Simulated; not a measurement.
Yb38+, 32 electrons, occupied as [Ar] 3d10 4s2 4p1.75 4f0.25 (fractional occupations, a model configuration). Calculated with a radial shooting solver on a logarithmic mesh with Libxc functionals: scalar-relativistic Kohn-Sham, r2SCAN, spin-polarised, spherical densities, finite nucleus; open shells are filled with parallel spins first (spin-orbit coupling, left out, can overturn this in heavy ions); meta-GGA in the generalised Kohn-Sham scheme; Fermi nuclear charge, rms radius 5.3108 fm.

Normalised radial functions P(r) = r R(r), r in bohr:

r,3p down,4p up
0.00116,0.0098,0.0057
0.001308,0.0121,0.0070
0.001475,0.0148,0.0085
0.001663,0.0181,0.0104
0.001875,0.0221,0.0127
0.002114,0.0271,0.0156
0.002384,0.0331,0.0191
0.002688,0.0405,0.0233
0.00303,0.0495,0.0285
0.003417,0.0605,0.0349
0.003852,0.0738,0.0426
0.004343,0.0900,0.0519
0.004897,0.1096,0.0632
0.005521,0.1332,0.0767
0.006225,0.1616,0.0931
0.007019,0.1955,0.1126
0.007914,0.2359,0.1358
0.008923,0.2836,0.1632
0.01006,0.3395,0.1953
0.01134,0.4046,0.2326
0.01279,0.4795,0.2754
0.01442,0.5645,0.3239
0.01626,0.6597,0.3781
0.01833,0.7643,0.4373
0.02067,0.8765,0.5005
0.0233,0.9934,0.5657
0.02628,1.1104,0.6301
0.02963,1.2212,0.6896
0.03367,1.3226,0.7418
0.03796,1.3907,0.7731
0.0428,1.4198,0.7794
0.04826,1.3958,0.7522
0.05441,1.3048,0.6833
0.06135,1.1344,0.5659
0.06917,0.8767,0.3965
0.07799,0.5304,0.1765
0.08794,0.1036,-0.0854
0.09915,-0.3843,-0.3719
0.1118,-0.9017,-0.6557
0.126,-1.4065,-0.9014
0.1421,-1.8502,-1.0681
0.1602,-2.1851,-1.1159
0.1807,-2.3729,-1.0137
0.2037,-2.3933,-0.7491
0.2297,-2.2501,-0.3356
0.259,-1.9711,0.1835
0.292,-1.6044,0.7392
0.3292,-1.2075,1.2461
0.3712,-0.8350,1.6184
0.4185,-0.5265,1.7943
0.4718,-0.2999,1.7549
0.532,-0.1531,1.5305
0.5998,-0.0692,1.1914
0.6763,-0.0272,0.8240
0.7625,-0.0091,0.5025
0.8597,-0.0026,0.2674
0.9694,-0.0006,0.1225
1.093,-0.0001,0.0476
1.232,0.0000,0.0154
1.389,0.0000,0.0041

3p down: eigenvalue -3584.4 eV, 1 radial node at r = 0.0903 bohr, <r> = 0.212 bohr, 90 % of the charge inside 0.316 bohr. 4p up: eigenvalue -1724.5 eV, 2 radial nodes at r = 0.0847, 0.249 bohr, <r> = 0.441 bohr, 90 % of the charge inside 0.627 bohr.

Time and hardware: the run behind this took 0.13 s of wall time on one thread (processor not recorded).
